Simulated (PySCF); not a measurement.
AlCl3H3N, neutral, multiplicity 1. Atoms are numbered in the order given.

```xyz
8

Al     0.0000     0.0000     0.0200
Cl    -1.8165    -1.0488     0.4100
Cl     0.0000     2.0975     0.4100
Cl     1.8165    -1.0488     0.4100
N      0.0000     0.0000    -2.0085
H      0.8361    -0.4827    -2.3707
H      0.0000     0.9654    -2.3707
H     -0.8361    -0.4827    -2.3707
```
Charge 0, spin multiplicity 1.

Geometry: PBE-D3(BJ)/def2-SVP. The isomer is the one that the SMILES or the coordinates give; other isomers of the formula were not compared.

Level of theory: PBE-D3(BJ)/def2-SVP (PySCF).

Frequencies are harmonic and unscaled.

Modes within 1.5 cm⁻¹ of each other (mostly degenerate sets) share a row, with their intensities summed.

```tsv
mode	ν (cm⁻¹)	IR (km/mol)	moving atoms (share of kinetic energy)
1	113	0.0	H 99 %
2–3	118	15.4	Cl 57 %, N 30 %, H 13 %
4–5	150	0.2	Cl 61 %, Al 15 %, H 13 %, N 11 %
6	192	35.3	Cl 43 %, Al 32 %, N 21 %
7	368	8.5	Cl 84 %, N 12 %
8	478	32.5	Al 48 %, N 38 %, H 11 %
9–10	527	86.8	Al 39 %, Cl 31 %, H 23 %
11–12	661	291.2	H 56 %, Al 27 %, N 12 %
13	1171	236.5	H 82 %, N 18 %
14–15	1562	41.7	H 95 %
16	3364	17.4	H 98 %
17–18	3492	117.2	H 92 %, N 8 %
```
